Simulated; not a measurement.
U75+, 17 electrons, occupied as [Ne] 3s2 3p5.

All-electron calculation, scalar-relativistic Kohn-Sham, LB94 model potential, spin-polarised, spherical densities, finite nucleus; open shells are filled with parallel spins first (spin-orbit coupling, left out, can overturn this in heavy ions); Fermi nuclear charge, rms radius 5.8571 fm. Program: a radial shooting solver on a logarithmic mesh with Libxc functionals.

Energy parts (eV):
part                   energy
kinetic             697834.60
electron-nucleus  -1310277.15
Hartree              49619.13
(The LB94 potential has no energy functional, so no total or exchange-correlation energy is given.)

Orbitals (lengths in bohr, moments of r in powers of bohr; r(90%) holds 90 % of the orbital's charge):
| orbital | occ. | eigenvalue (eV) | <r^4> | r(90%) | <r> | <1/r> |
|---|---|---|---|---|---|---|
| 1s up | 1 | -122971.9 | 1.947e-07 | 0.0252 | 0.01364 | 122.7 |
| 1s down | 1 | -122971.7 | 1.947e-07 | 0.0252 | 0.01364 | 122.7 |
| 2s up | 1 | -28286.58 | 0.00002555 | 0.0885 | 0.05679 | 29.17 |
| 2s down | 1 | -28284.37 | 0.00002556 | 0.0885 | 0.05680 | 29.16 |
| 2p up | 3 | -24642.27 | 0.00002283 | 0.0861 | 0.05274 | 24.39 |
| 2p down | 3 | -24638.75 | 0.00002284 | 0.0861 | 0.05275 | 24.38 |
| 3s up | 1 | -11199.97 | 0.0007284 | 0.204 | 0.1395 | 11.45 |
| 3s down | 1 | -11192.15 | 0.0007281 | 0.204 | 0.1394 | 11.46 |
| 3p up | 3 | -10156.32 | 0.0008034 | 0.209 | 0.1409 | 10.11 |
| 3p down | 2 | -10148.67 | 0.0008031 | 0.209 | 0.1409 | 10.12 |

The highest occupied level is 3p down at -10148.7 eV. The spin density at the nucleus is -66.6 e/bohr^3 (1s -127.7, 2s 221.5, 3s -160.4).

The run behind this took 0.12 s of wall time on one thread (processor not recorded).
